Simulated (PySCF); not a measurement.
# Computed vibrations of Au(CH3)(H2S)2

Au(CH3)(H2S)2 (singlet). PySCF 2.14.0, RKS PBE0, Au def2-SVP with ECP60, C def2-SVP, H def2-SVP, S def2-SVP; non-relativistic Hamiltonian with scalar-relativistic core potentials where named; density fitting; no spin-orbit coupling. Central differences of gradients.

```xyz
11

Au    0.5308   -0.2772    0.0000
C     2.4200    0.4775    0.0000
H     2.5903    1.0981   -0.8944
H     2.5903    1.0981    0.8944
H     3.1540   -0.3442    0.0000
S    -2.4750    2.5738    0.0000
H    -1.5346    2.6077    0.9686
H    -1.5346    2.6077   -0.9686
S    -1.7246   -1.2376    0.0000
H    -2.2916   -0.4796    0.9664
H    -2.2916   -0.4796   -0.9664
```

Run from Python with OMP_NUM_THREADS=2. Where DIIS fails, smearing, a level shift and second-order steps follow.
It took 3.2 min on 2 threads of Arm Neoverse V1 (shared host).

Q: What are the harmonic wavenumbers and infrared intensities?

A: Modes are labelled in Cs; negative numbers are unstable modes, those under 60 cm⁻¹ near the noise; a finer grid moves soft modes by up to 10 cm⁻¹.
| cm⁻¹ | km/mol | symmetry |
| --- | --- | --- |
| -208 | – | a'' |
| -29 | – | a'' |
| 25 | 2.2 | a' |
| 52 | 0.1 | a'' |
| 76 | 1.0 | a' |
| 120 | 0.1 | a'' |
| 128 | 3.1 | a' |
| 198 | 0.5 | a'' |
| 215 | 12.8 | a' |
| 227 | 62.9 | a' |
| 506 | 10.4 | a' |
| 518 | 6.2 | a'' |
| 569 | 8.3 | a' |
| 774 | 28.2 | a' |
| 775 | 20.8 | a'' |
| 1157 | 15.5 | a' |
| 1183 | 0.3 | a' |
| 1207 | 13.4 | a' |
| 1431 | 0.3 | a' |
| 1432 | 0.8 | a'' |
| 2700 | 12.5 | a' |
| 2714 | 6.3 | a'' |
| 2721 | 0.4 | a' |
| 2740 | 0.1 | a'' |
| 3043 | 28.6 | a' |
| 3150 | 7.8 | a'' |
| 3152 | 6.8 | a' |

Q: Is this a minimum?

A: No: 2 unstable; the lowest moves the atoms so:
```
Au   0.00  0.00  0.00
C    0.00  0.00  0.00
H    0.00  0.00  0.00
H    0.00  0.00  0.00
H    0.00  0.00 -0.01
S    0.00  0.00 -0.02
H    0.02 -0.17 -0.03
H   -0.02  0.17 -0.03
S    0.00  0.00 -0.02
H    0.16 -0.49  0.45
H   -0.16  0.49  0.45
```
